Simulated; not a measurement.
Computed order of ionisation of francium. At each step one electron was removed from each of the four highest sub-shells of the ion before, moves of one valence electron (up to charge 6) and the configuration listed by NIST were tried, and the lowest configuration was kept. All-electron calculation, scalar-relativistic Kohn-Sham, PBE, spin-polarised, spherical densities, finite nucleus; Fermi nuclear charge, rms radius of each element as measured or else 0.836 A^(1/3) + 0.57 fm. Program: a radial shooting solver on a logarithmic mesh with Libxc functionals. Open shells are filled with parallel spins first.

| species | lowest configuration found | NIST configuration | margin to the next tried (eV) | IE (eV) | NIST IE (eV) | kind |
|---|---|---|---|---|---|---|
| Fr | [Rn] 7s1 | same | 1.623 | 4.150 | 4.073 | exp. |
| Fr+ | [Rn] | same | 11.843 | 21.868 | 22 | semi-emp. |
| Fr2+ | [Hg] 6p5 | same | 17.105 | 31.117 | 34 | semi-emp. |
| Fr3+ | [Hg] 6p4 | same | 17.930 | 40.764 | 39 | theory |
| Fr4+ | [Hg] 6p3 | same | 18.804 | 53.814 | 50 | theory |
| Fr5+ | [Hg] 6p2 | same | 16.668 | 64.662 | 67 | theory |
| Fr6+ | [Hg] 6p1 | same | 18.253 | 75.714 | 80 | theory |
| Fr7+ | [Hg] | same | 20.077 | 109.08 | 106 | theory |
| Fr8+ | [Xe] 4f14 5d10 6s1 | same | 39.488 | 123.82 | 120 | theory |
| Fr9+ | [Xe] 4f14 5d10 | same | 40.939 | 181.90 | 179 | theory |
| Fr10+ | [Xe] 4f14 5d9 | same | 89.080 | 203.31 | 200 | theory |
| Fr11+ | [Xe] 4f14 5d8 | same | 90.376 | 225.16 | 222 | theory |
| Fr12+ | [Xe] 4f14 5d7 | same | 91.690 | 247.39 | 245 | theory |
| Fr13+ | [Xe] 4f14 5d6 | same | 93.021 | 269.96 | 269 | theory |

Reference values: NIST Atomic Spectra Database (exp. = measured, semi-emp. = semi-empirical, theory = theoretical value adopted there). Open shells are spherical and high-spin; term and fine-structure splittings are not resolved. Spin-orbit splitting is averaged out at the scalar-relativistic level. Tried without a valid solution: [Rn] 5f1.

Beside tabulated values, note that scalar-relativistic runs lack spin-orbit coupling.

Timing: 15 timed runs behind this needed 0.35 to 5.5 s of wall time each (median 0.38 s), on one thread (processor not recorded).
